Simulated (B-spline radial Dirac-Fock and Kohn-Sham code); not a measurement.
**Sg⁸³⁺: eigenvalues, ΔSCF and the reference**

System: seaborgium as Sg⁸³⁺, configuration 1s2 2s2 2p6 3s2 3p6 3d5 (predicted ground configuration).

The density-functional columns are spherical, spin-unpolarised Dirac-Kohn-Sham results without Breit or QED terms: −ε is minus the orbital energy of the initial state and ΔSCF the difference of two total energies. The reference in the last column comes from Dirac-Fock energy differences between relaxed states, corrected for Breit and QED terms. All numbers are from an atomic code on a B-spline grid, in eV; a selection of levels is shown. The Kohn-Sham columns are given as differences from the reference. For the 1s level of heavy atoms much of the gap between ΔSCF and the reference is the Breit and QED part, -1226.3 eV here; for other levels the error of the functional can be larger.

```csv
level,LDA −ε − DF,LDA ΔSCF − DF,Dirac-Fock
K (1s),+194.2,+1252.2,172008.0
L1 (2s),-208.2,+45.2,39870.8
L2 (2p1/2),-97.0,+227.9,38897.7
L3 (2p3/2),-183.7,+55.2,30942.1
M1 (3s),-123.5,-21.1,15115.0
M2 (3p1/2),-74.2,+36.7,14700.7
M3 (3p3/2),-91.0,+2.8,12624.1
"M4,5 (3d)",-93.7,+13.6,11876.9
```

Values without a named source are computed, but for edge energies of neutral atoms, which are taken from tables.
